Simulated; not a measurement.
Basis sets compared for Cu(CO)F (CuCOF). Total charge 0; singlet. Geometry B3LYP-D4/def2-TZVP. The program on 4 threads of Intel Xeon Platinum 8259CL on a shared host; times are rough, and most runs start from earlier orbitals.

Cartesian coordinates in Å:
```
Cu 0.096 -0.128 0.720
C -0.137 0.181 -1.027
O -0.285 0.376 -2.127
F 0.325 -0.429 2.434
```

The 6-31G sets use Cartesian d functions. B3LYP takes the VWN-RPA correlation.

Binding counts from free atoms (Cu doublet, C triplet, O triplet, F doublet) in the same basis, without a counterpoise term.

```csv
level,functions,energy (Eh),HOMO (eV),LUMO (eV),binding per atom (eV),wall time
PBE-D4/def2-SVP,73,-1852.8739,-6.46,-3.09,4.72,0.5 s
B3LYP-D4/6-31G,56,-1853.4249,-7.55,-2.51,4.33,0.65 s
PBE0-D4/def2-SVP,73,-1852.8575,-8.00,-2.27,4.31,0.75 s
```

Question: Estimate the rows for PBE-D4/def2-TZVP, B3LYP-D4/def2-TZVP, PBE0-D4/def2-TZVP.

Answer: 
| level | functions | energy (Eh) | HOMO (eV) | LUMO (eV) | binding per atom (eV) | wall time |
| --- | --- | --- | --- | --- | --- | --- |
| PBE-D4/def2-TZVP | 138 | -1853.3937 | -6.99 | -3.40 | 4.59 | 0.8 s |
| B3LYP-D4/def2-TZVP | 138 | -1853.8913 | -8.23 | -2.76 | 4.24 | 1.1 s |
| PBE0-D4/def2-TZVP | 138 | -1853.3676 | -8.40 | -2.48 | 4.24 | 1.1 s |
